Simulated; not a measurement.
Values are calculated unless marked as measured or tabulated.
All-electron atom: Ca in [Ar] 4s1 3d1 (not the ground configuration).

Code: a radial shooting solver on a logarithmic mesh with Libxc functionals. Model: Dirac Kohn-Sham, exchange-only PBE, spin-unpolarised, spherical densities, finite nucleus; open shells are shared between the two j in proportion to 2j + 1; Fermi nuclear charge, rms radius 3.4776 fm.

Energy parts (eV):
total: -18489.302
kinetic: 18653.030
electron-nucleus: -44002.720
Hartree: 7819.964
exchange: -959.576

Orbitals (lengths in bohr, moments of r in powers of bohr; <r^-3> diverges for s and p1/2):
| orbital | occ. | eigenvalue (eV) | <r^2> | <r^-3> | small-component weight |
|---|---|---|---|---|---|
| 1s1/2 | 2 | -3947.113 | 0.007942 | - | 5.11e-03 |
| 2s1/2 | 2 | -411.1554 | 0.1572 | - | 8.56e-04 |
| 2p1/2 | 2 | -334.1370 | 0.1317 | - | 8.36e-04 |
| 2p3/2 | 4 | -330.4452 | 0.1336 | 184.4 | 8.28e-04 |
| 3s1/2 | 2 | -44.2476 | 1.567 | - | 1.64e-04 |
| 3p1/2 | 2 | -25.6050 | 1.954 | - | 1.35e-04 |
| 3p3/2 | 4 | -25.2290 | 1.980 | 18.91 | 1.34e-04 |
| 3d3/2 | 0.4 | -0.4492 | 27.14 | 0.4880 | 3.22e-05 |
| 3d5/2 | 0.6 | -0.4398 | 27.82 | 0.4786 | 3.18e-05 |
| 4s1/2 | 1 | -3.0181 | 21.26 | - | 1.47e-05 |
| 4p1/2 | 0 | -0.9941 | 51.14 | - | 6.41e-06 |
| 4p3/2 | 0 | -0.9824 | 51.85 | 0.5907 | 6.33e-06 |
| 5s1/2 | 0 | -0.3300 | 222.3 | - | 1.79e-06 |

The highest occupied level is 3d5/2 at -0.440 eV. The configuration is held as typed, so some empty levels lie below it. The density falls to 0.001 e/bohr^3 at r = 4.78 bohr.

The calculation behind this took 0.2 s on one thread (processor not recorded).
